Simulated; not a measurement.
Values are calculated unless marked as measured or tabulated.
All-electron atom: the promethium ion Pm6+ in [Kr] 4d10 4f1 5s2 5p5 6p1 (not the ground configuration).

Code: a radial shooting solver on a logarithmic mesh with Libxc functionals. Model: non-relativistic Kohn-Sham, PBE, spin-polarised, spherical densities, point nucleus; open shells are filled with parallel spins first (spin-orbit coupling, left out, can overturn this in heavy ions); relativity is left out, which matters for an element this heavy.

Energy parts (eV):
part                      energy
total                 -262503.81
kinetic                262427.48
electron-nucleus      -616449.14
Hartree                 97398.41
exchange-correlation    -5880.57

Orbitals (lengths in bohr, moments of r in powers of bohr; <r^-3> diverges for s and p1/2; r(90%) holds 90 % of the orbital's charge):
1s up: occ. 1; eigenvalue (eV) -42679.77; <r> 0.02488; <r^2> 0.0008276; r(90%) 0.0442
1s down: occ. 1; eigenvalue (eV) -42679.65; <r> 0.02488; <r^2> 0.0008276; r(90%) 0.0442
2s up: occ. 1; eigenvalue (eV) -6811.486; <r> 0.1062; <r^2> 0.01324; r(90%) 0.163
2s down: occ. 1; eigenvalue (eV) -6811.412; <r> 0.1062; <r^2> 0.01324; r(90%) 0.163
2p up: occ. 3; eigenvalue (eV) -6467.328; <r^-3> 7672; <r> 0.09020; <r^2> 0.009872; r(90%) 0.146
2p down: occ. 3; eigenvalue (eV) -6467.215; <r^-3> 7672; <r> 0.09020; <r^2> 0.009872; r(90%) 0.146
3s up: occ. 1; eigenvalue (eV) -1573.223; <r> 0.2760; <r^2> 0.08682; r(90%) 0.403
3s down: occ. 1; eigenvalue (eV) -1572.582; <r> 0.2759; <r^2> 0.08677; r(90%) 0.403
3p up: occ. 3; eigenvalue (eV) -1422.350; <r^-3> 1532; <r> 0.2658; <r^2> 0.08169; r(90%) 0.397
3p down: occ. 3; eigenvalue (eV) -1421.739; <r^-3> 1533; <r> 0.2657; <r^2> 0.08164; r(90%) 0.397
3d up: occ. 5; eigenvalue (eV) -1141.201; <r^-3> 258.7; <r> 0.2372; <r^2> 0.06605; r(90%) 0.369
3d down: occ. 5; eigenvalue (eV) -1140.730; <r^-3> 258.8; <r> 0.2371; <r^2> 0.06600; r(90%) 0.369
4s up: occ. 1; eigenvalue (eV) -395.4776; <r> 0.6171; <r^2> 0.4286; r(90%) 0.883
4s down: occ. 1; eigenvalue (eV) -394.2076; <r> 0.6170; <r^2> 0.4286; r(90%) 0.882
4p up: occ. 3; eigenvalue (eV) -337.2525; <r^-3> 347.1; <r> 0.6312; <r^2> 0.4517; r(90%) 0.913
4p down: occ. 3; eigenvalue (eV) -335.9749; <r^-3> 346.8; <r> 0.6311; <r^2> 0.4515; r(90%) 0.913
4d up: occ. 5; eigenvalue (eV) -233.9853; <r^-3> 50.26; <r> 0.6641; <r^2> 0.5085; r(90%) 0.989
4d down: occ. 5; eigenvalue (eV) -232.6826; <r^-3> 50.25; <r> 0.6638; <r^2> 0.5079; r(90%) 0.988
4f up: occ. 1; eigenvalue (eV) -108.9495; <r^-3> 8.451; <r> 0.7561; <r^2> 0.6872; r(90%) 1.21
4f down: occ. 0; eigenvalue (eV) -107.5408; <r^-3> 8.474; <r> 0.7550; <r^2> 0.6852; r(90%) 1.21
5s up: occ. 1; eigenvalue (eV) -120.1762; <r> 1.343; <r^2> 2.008; r(90%) 1.89
5s down: occ. 1; eigenvalue (eV) -118.4764; <r> 1.345; <r^2> 2.014; r(90%) 1.90
5p up: occ. 3; eigenvalue (eV) -101.3293; <r^-3> 70.88; <r> 1.438; <r^2> 2.310; r(90%) 2.04
5p down: occ. 2; eigenvalue (eV) -99.6700; <r^-3> 70.52; <r> 1.440; <r^2> 2.318; r(90%) 2.04
6p up: occ. 1; eigenvalue (eV) -46.5158; <r^-3> 20.50; <r> 2.843; <r^2> 8.957; r(90%) 3.95
6p down: occ. 0; eigenvalue (eV) -44.8594; <r^-3> 21.25; <r> 2.814; <r^2> 8.783; r(90%) 3.91

The highest occupied level is 6p up at -46.516 eV. The configuration is held as typed, so some empty levels lie below it. Spin moment in Bohr magnetons: 3. The electron density at the nucleus is 1.613e+05 e/bohr^3. The spin density at the nucleus is -0.4845 e/bohr^3 (1s -0.2374, 2s -0.0167, 3s -0.8053, 4s 0.3484, 5s 0.2265). The density falls to 0.001 e/bohr^3 at r = 3.92 bohr. Virial ratio -V/T = 2.00029.

The run behind this needed 0.44 s of wall time on one thread (processor not recorded).
